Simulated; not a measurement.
All-electron atom: Ra9+ in [Xe] 4f14 5d10 6s1 (the NIST ground configuration).

All-electron calculation, scalar-relativistic Kohn-Sham, SCAN, spin-polarised, spherical densities, finite nucleus; open shells are filled with parallel spins first (spin-orbit coupling, left out, can overturn this in heavy ions); meta-GGA in the generalised Kohn-Sham scheme; Fermi nuclear charge, rms radius 5.7211 fm. Program: a radial shooting solver on a logarithmic mesh with Libxc functionals.

Energy parts (eV):
total: -678866.04
kinetic: 784100.41
electron-nucleus: -1697566.49
Hartree: 246412.45
exchange-correlation: -11812.41

Orbitals (lengths in bohr, moments of r in powers of bohr; r(max) is where P^2 peaks; r(90%) holds 90 % of the orbital's charge):
\begin{tabular}{lrrrr}
orbital & occ. & eigenvalue (eV) & r(90%) & r(max) \\ \hline
1s up & 1 & -104354.8 & 0.0268 & 0.008783 \\
1s down & 1 & -104354.6 & 0.0268 & 0.008783 \\
2s up & 1 & -19307.49 & 0.0954 & 0.05162 \\
2s down & 1 & -19307.43 & 0.0954 & 0.05162 \\
2p up & 3 & -16289.41 & 0.0922 & 0.04363 \\
2p down & 3 & -16289.34 & 0.0922 & 0.04363 \\
3s up & 1 & -4891.259 & 0.232 & 0.1457 \\
3s down & 1 & -4891.220 & 0.232 & 0.1457 \\
3p up & 3 & -4039.321 & 0.241 & 0.1474 \\
3p down & 3 & -4039.273 & 0.241 & 0.1474 \\
3d up & 5 & -3245.595 & 0.227 & 0.1205 \\
3d down & 5 & -3245.534 & 0.227 & 0.1205 \\
4s up & 1 & -1294.404 & 0.491 & 0.3259 \\
4s down & 1 & -1294.360 & 0.491 & 0.3259 \\
4p up & 3 & -1014.406 & 0.532 & 0.3460 \\
4p down & 3 & -1014.363 & 0.532 & 0.3460 \\
4d up & 5 & -713.5937 & 0.569 & 0.3500 \\
4d down & 5 & -713.5168 & 0.569 & 0.3500 \\
4f up & 7 & -389.7461 & 0.604 & 0.3082 \\
4f down & 7 & -389.6272 & 0.604 & 0.3082 \\
5s up & 1 & -359.1260 & 1.03 & 0.6883 \\
5s down & 1 & -359.1769 & 1.03 & 0.6886 \\
5p up & 3 & -275.2191 & 1.17 & 0.7641 \\
5p down & 3 & -275.2520 & 1.17 & 0.7641 \\
5d up & 5 & -181.3030 & 1.41 & 0.8719 \\
5d down & 5 & -180.9149 & 1.40 & 0.8711 \\
6s up & 1 & -136.2276 & 2.09 & 1.443 \\
\end{tabular}

The highest occupied level is 6s up at -136.23 eV. For comparison, the ionisation energy in NIST's Atomic Spectra Database is 140 eV (theoretical). In exact Kohn-Sham theory the highest level is minus the ionisation energy, but local and semilocal functionals leave it too shallow, through self-interaction and a potential that decays too fast; potentials with the right tail come closer. The density falls to 0.001 e/bohr^3 at r = 2.58 bohr. The electron density at the nucleus is 4.846e+06 e/bohr^3 (large components only). Summed over all electrons, <r^2> = 24.64 bohr^2, which gives a Langevin (diamagnetic) susceptibility term of -19.5 x 10^-6 cm^3/mol. Spin moment in Bohr magnetons: 1.

Empty levels of this run are not shown, since the potential may be unsettled where no density lies.

Time and hardware: the calculation behind this took 0.24 s (wall time) on one thread (processor not recorded).
